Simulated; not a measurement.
Consider the formal exchange of groups at the Si–C bond: `C=C[SiH3]` + `C#C[O][GeH2][SiH3]` → `[SiH3][O][GeH2][SiH3]` + `C#CC=C`.

Computed with an electronic-structure code on PBE0-D4/def2-TZVP structures; ΔE is electronic, products minus reactants. CBS: MP2 limit from def2 TZ/QZ plus the TZ coupled-cluster correction, frozen cores. DFT in def2-TZVPP. B3LYP here is the variant with VWN-RPA as its local correlation; programs differ in this. For Ge outer-core shells are correlated without core-valence functions, which leaves a few kJ/mol of doubt a bond. Scalar relativity is left out up to krypton. One conformer a species, not always the lowest.

```
             level  ΔE (kcal/mol)  difference from CCSD(T)/CBS
            PBE-D4          -36.0                          6.0
         r2SCAN-D4          -39.6                          2.4
           PBE0-D4          -37.5                          4.5
          B3LYP-D4          -39.8                          2.2
           ωB97X-V          -38.7                          3.3
           ωB97M-V          -39.0                          3.0
            B2PLYP          -41.7                          0.3
               PBE          -36.5                          5.5
            r2SCAN          -39.7                          2.3
              PBE0          -38.0                          4.0
             B3LYP          -40.8                          1.2
     HF/def2-TZVPP          -44.5                         -2.5
    MP2/def2-TZVPP          -42.7                         -0.7
SCS-MP2/def2-TZVPP          -43.1                         -1.1
   CCSD/def2-TZVPP          -41.9                          0.1
CCSD(T)/def2-TZVPP          -41.3                          0.7
     HF/def2-QZVPP          -44.9                         -2.9
    MP2/def2-QZVPP          -43.2                         -1.2
SCS-MP2/def2-QZVPP          -43.6                         -1.6
      HF/CBS(def2)          -45.0                         -3.0
     MP2/CBS(def2)          -43.4                         -1.4
    CCSD/CBS(def2)          -42.6                         -0.6
       CCSD(T)/CBS          -42.0                            0
```

Largest T1 diagnostic among the species: 0.013.

The D4 term adds +0.9 kcal/mol with B3LYP and +0.5 kcal/mol with PBE0; it sums over pairs of atoms, weighted by their polarisabilities, and B3LYP, whose exchange is more repulsive, gets the larger term. In def2-TZVPP, CCSD(T) changes the Hartree–Fock value by +3.2 kcal/mol (the triples alone add +0.7 kcal/mol) and MP2 changes it by +1.8 kcal/mol. From PBE to PBE0 (25 % exact exchange), in def2-TZVPP and without D4, ΔE moves by −1.5 kcal/mol.

CCSD(T)/CBS has its own doubt, a few kJ/mol and more with outer-core shells, so smaller differences from it don't rank the levels.

Wall-clock times of runs on species here (8 to 12 atoms): PBE-D4/def2-TZVPP single point (4 runs), 0.9 to 3.2 s each; r2SCAN-D4/def2-TZVPP single point (4 runs), 1.6 to 7 s each; B97M-V/def2-TZVPP single point (3 runs), 3.1 to 12 s each; wB97M-V/def2-TZVPP single point (4 runs), 3.3 to 16 s each; PBE0-D4/def2-TZVP relaxation (4 runs), 6.5 to 33 s each; CCSD(T)/def2-TZVPP single point (4 runs), 16 s to 5.3 min each. They ran on 2 to 4 threads of Arm Neoverse V1 or Arm Neoverse V2 (where recorded). Some hosts were shared, and the program was a development build.
